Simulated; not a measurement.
Fractional charge and spin in the 7s shell of tennessine: the spin-up occupation runs from 0 to 1 and the spin-down occupation from 0 to 1; the fullest corner is Ts, [Rn] 5f14 6d10 7p(up 2.5, down 2.5) 7s(up 1, down 1). Calculated with a radial shooting solver on a logarithmic mesh with Libxc functionals: scalar-relativistic Kohn-Sham, BLYP, spin-polarised, spherical densities, point nucleus. Energy (eV) above the fullest corner. The planes named below are the two flat planes that join the four corners, with an edge along up + down = one added electron.

down \ up,0,0.25,0.5,0.75,1
0,69.656,58.686,48.364,38.681,29.624
0.25,58.686,48.405,38.762,29.744,21.340
0.5,48.364,38.762,29.785,21.419,13.652
0.75,38.681,29.744,21.419,13.692,6.545
1,29.624,21.340,13.652,6.545,0.000

Corners above the fullest one (they belong to Ts+ and the next ion): (up 1, down 0) 29.624 eV, (up 0, down 1) 29.624 eV, (up 0, down 0) 69.656 eV. With half an added electron in each spin the energy lies 0.161 eV from the planes, and with half an added electron in spin up alone -1.276 eV. The planes are only a guide here: the flat-plane condition holds for ground states with one frontier orbital, while this shell lies below other occupied shells, so the corners above the fullest one are inner-hole states and not the ground states of those ions.

Run times: 15 timed runs behind this took 0.54 to 6.3 s of wall time each (median 0.56 s), on one thread (processor not recorded).
